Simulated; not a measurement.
Pu VI, configuration [Rn] 5f3 (the NIST ground configuration).

Method: Dirac Kohn-Sham, PBE, spin-unpolarised, spherical densities, point nucleus; open shells fill j = l - 1/2 first; computed with a radial shooting solver on a logarithmic mesh with Libxc functionals.

Energy parts (eV):
| part | energy |
|---|---|
| total | -807837.68 |
| kinetic | 1004033.74 |
| electron-nucleus | -2093290.13 |
| Hartree | 294923.14 |
| exchange-correlation | -13504.43 |

Orbitals (lengths in bohr, moments of r in powers of bohr; <r^-3> diverges for s and p1/2; r(90%) holds 90 % of the orbital's charge):
1s1/2: occ. 2; eigenvalue (eV) -122164.1; <r^2> 0.0002456; r(90%) 0.0245
2s1/2: occ. 2; eigenvalue (eV) -23050.11; <r^2> 0.003608; r(90%) 0.0866
2p1/2: occ. 2; eigenvalue (eV) -22235.67; <r^2> 0.002476; r(90%) 0.0749
2p3/2: occ. 4; eigenvalue (eV) -17970.79; <r^2> 0.003640; r(90%) 0.0889; <r^-3> 38210
3s1/2: occ. 2; eigenvalue (eV) -5904.125; <r^2> 0.02336; r(90%) 0.210
3p1/2: occ. 2; eigenvalue (eV) -5535.531; <r^2> 0.02096; r(90%) 0.202
3p3/2: occ. 4; eigenvalue (eV) -4547.162; <r^2> 0.02706; r(90%) 0.229; <r^-3> 9568
3d3/2: occ. 4; eigenvalue (eV) -3971.664; <r^2> 0.02024; r(90%) 0.204; <r^-3> 1706
3d5/2: occ. 6; eigenvalue (eV) -3773.762; <r^2> 0.02186; r(90%) 0.211; <r^-3> 1296
4s1/2: occ. 2; eigenvalue (eV) -1568.263; <r^2> 0.1078; r(90%) 0.442
4p1/2: occ. 2; eigenvalue (eV) -1401.439; <r^2> 0.1074; r(90%) 0.445
4p3/2: occ. 4; eigenvalue (eV) -1140.876; <r^2> 0.1344; r(90%) 0.497; <r^-3> 2555
4d3/2: occ. 4; eigenvalue (eV) -877.7389; <r^2> 0.1330; r(90%) 0.503; <r^-3> 429.5
4d5/2: occ. 6; eigenvalue (eV) -830.1883; <r^2> 0.1415; r(90%) 0.518; <r^-3> 317.4
4f5/2: occ. 6; eigenvalue (eV) -484.1139; <r^2> 0.1334; r(90%) 0.522; <r^-3> 79.43
4f7/2: occ. 8; eigenvalue (eV) -471.4849; <r^2> 0.1375; r(90%) 0.530; <r^-3> 74.13
5s1/2: occ. 2; eigenvalue (eV) -397.7684; <r^2> 0.4562; r(90%) 0.901
5p1/2: occ. 2; eigenvalue (eV) -331.9460; <r^2> 0.4930; r(90%) 0.942
5p3/2: occ. 4; eigenvalue (eV) -268.3263; <r^2> 0.6155; r(90%) 1.05; <r^-3> 622.5
5d3/2: occ. 4; eigenvalue (eV) -172.0201; <r^2> 0.7633; r(90%) 1.19; <r^-3> 88.14
5d5/2: occ. 6; eigenvalue (eV) -162.4298; <r^2> 0.8135; r(90%) 1.23; <r^-3> 64.30
6s1/2: occ. 2; eigenvalue (eV) -104.3473; <r^2> 2.057; r(90%) 1.91
6p1/2: occ. 2; eigenvalue (eV) -83.8426; <r^2> 2.460; r(90%) 2.11
6p3/2: occ. 4; eigenvalue (eV) -71.5553; <r^2> 3.096; r(90%) 2.36; <r^-3> 118.7
5f5/2: occ. 3; eigenvalue (eV) -59.4018; <r^2> 1.606; r(90%) 1.81; <r^-3> 8.786
5f7/2: occ. 0; eigenvalue (eV) -58.0645; <r^2> 1.666; r(90%) 1.84; <r^-3> 8.085

The highest occupied level is 5f5/2 at -59.402 eV. Summed over all electrons, <r^2> = 43.22 bohr^2, which gives a Langevin (diamagnetic) susceptibility term of -34.2 x 10^-6 cm^3/mol. The density falls to 0.001 e/bohr^3 at r = 3.24 bohr.

Timing: the calculation behind this needed 0.18 s (wall time) on one thread (processor not recorded).
